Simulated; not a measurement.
Reaction (ligand exchange at a B–C bond): `CBCCCl` + ethanol → `CBOCC` + `CCCl`

Isolated molecules relaxed with PBE0-D4/def2-TZVP; ΔE leaves out vibrations. CCSD(T)/CBS adds triple-zeta CCSD(T) − MP2 to the extrapolated MP2 energy (def2 sets, frozen cores). DFT in def2-TZVPP. B3LYP here is the variant with VWN-RPA as its local correlation; programs differ in this. Each species was taken in one conformer, which may not be the lowest.

`CBCCCl`:

Cartesian coordinates in Å:
```
C -1.382 0.966 0.625
B -0.695 -0.422 0.783
C 0.571 -0.910 0.003
C 1.151 0.031 -1.021
Cl 2.599 -0.649 -1.828
H -2.473 0.894 0.667
H -1.091 1.557 -0.245
H -1.108 1.545 1.520
H -1.139 -1.184 1.601
H 0.318 -1.873 -0.463
H 1.333 -1.182 0.747
H 0.442 0.254 -1.817
H 1.472 0.972 -0.574
```

`CCO`:

```xyz
9

C    -0.901   -0.122   -0.086
C     0.538   -0.138    0.382
O     1.454    0.164   -0.651
H    -1.576   -0.409    0.725
H    -1.043   -0.816   -0.917
H    -1.194    0.877   -0.421
H     0.812   -1.137    0.731
H     0.668    0.547    1.232
H     1.241    1.035   -0.995
```

`CBOCC`:

```xyz
14

C     0.623    0.569   -2.396
B     0.790    0.225   -0.883
O    -0.202    0.515   -0.018
C    -0.116    0.210    1.364
C    -1.132   -0.842    1.734
H     0.731   -0.336   -3.004
H     1.428    1.236   -2.722
H    -0.336    1.036   -2.630
H     1.791   -0.299   -0.454
H     0.900   -0.123    1.606
H    -0.308    1.138    1.911
H    -1.104   -1.033    2.810
H    -2.139   -0.515    1.468
H    -0.926   -1.780    1.213
```

`CCCl`:

Cartesian coordinates in Å:
```
C -0.457 0.450 -0.474
C 0.525 -0.303 0.385
Cl -0.247 -1.700 1.190
H 0.046 1.297 -0.950
H -1.285 0.834 0.123
H -0.866 -0.192 -1.256
H 0.932 0.320 1.181
H 1.352 -0.706 -0.199
```

Is it downhill or uphill in electronic energy at CCSD(T)/CBS, and by how much? (Estimate.)

The program gave: Downhill: ΔE = -36.1 kcal/mol.

What do these levels give: BHLYP-D4, B3LYP, CCSD/def2-SVP, CCSD(T)/def2-SVP, CCSD/def2-TZVPP, MP2/CBS(def2)? (An estimate is asked.)

Computed: BHLYP-D4 -37.4, B3LYP -37.7, CCSD/def2-SVP -40.8, CCSD(T)/def2-SVP -41.2, CCSD/def2-TZVPP -36.6, MP2/CBS(def2) -36.1 kcal/mol.

What do rigid-rotor, harmonic-oscillator terms from PBE0-D4/def2-TZVP frequencies (298.15 K, 1 bar) make of the CCSD(T)/CBS value? (Estimate.)

Computed: ΔZPE = +1.2 kcal/mol, ΔH = -35.2 kcal/mol, ΔS = -8 J/(mol·K), ΔG = -34.7 kcal/mol.

Largest T1 diagnostic among the species: 0.012.

In def2-TZVPP, CCSD(T) changes the Hartree–Fock value by +1.4 kcal/mol (the triples alone add −0.1 kcal/mol) and MP2 changes it by +1.4 kcal/mol. Leaving LDA and LC-ωPBE aside and taking each functional with its dispersion term where it has one, the values, not all of them listed here, spread over 3.0 kcal/mol, from CAM-B3LYP-D4 to revPBE-D4.

Wall-clock times of runs on species here (8 to 14 atoms): revPBE-D4/def2-TZVPP single point (4 runs), 1.5 to 3.6 s each; PBE-D4/def2-TZVPP single point (4 runs), 1.9 to 4.2 s each; BHLYP-D4/def2-TZVPP single point (4 runs), 2.1 to 4.9 s each; CCSD(T)/def2-SVP single point (4 runs), 1.2 to 13 s each; PBE0-D4/def2-TZVP relaxation (4 runs), 12 to 40 s each; PBE0-D4/def2-TZVP vibrational analysis (4 runs), 63 s to 5 min each. They ran on 2 to 4 threads of Arm Neoverse V1 or Arm Neoverse V2 (where recorded). Some hosts were shared, and the program was a development build.
